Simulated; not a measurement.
An input meant for Au(NCMe)Cl (C₂H₃AuClN) (charge 0, singlet; atoms displaced at random, 0.03 Å in each coordinate).

```yaml
crystal:
  periodic: [false, false, false]
  atoms:
    - {symbol: Au, position_ang: [-0.028094, -0.041815, -2.829970]}
    - {symbol: N, position_ang: [-0.010436, -0.054161, -0.801714]}
    - {symbol: C, position_ang: [-0.030382, 0.012488, 0.377419]}
    - {symbol: C, position_ang: [-0.007851, 0.034469, 1.763264]}
    - {symbol: H, position_ang: [0.267992, 0.983451, 2.136142]}
    - {symbol: H, position_ang: [0.768420, -0.783393, 2.173440]}
    - {symbol: H, position_ang: [-1.004221, -0.303293, 2.138882]}
    - {symbol: Cl, position_ang: [-0.018385, -0.008221, -5.001039]}
basis:
  gaussian: {orbitals: def2-SVP, fitting: {mean_field: def2-universal-jkfit}}
magnetization: {spin_polarized: true, initial_magnetization: 0}
hamiltonian: {xc: {name: HF}}
correlation: {active_space: {window: {electrons: 40, orbitals: 30}}}
scf: {omitted_lower_state_checks: [starts]}
output: {forces: true}
```

```sh
$ dft run in.yaml --threads 4 --pin off --events-out ev --progress --plain --max-ram 3916MiB
```

Shortened log:

```
Error: invalid value for `correlation.active_space`: it starts from restricted Hartree–Fock orbitals; set hamiltonian.xc: hf without magnetization.spin_polarized
```

In the def2 sets Au takes a core potential; there is no spin–orbit coupling.

The calculation behind this (8 atoms in its input) lasted 0.05 s of wall time on 4 threads of Arm Neoverse V2. The host was shared with other jobs. The program was a development build.
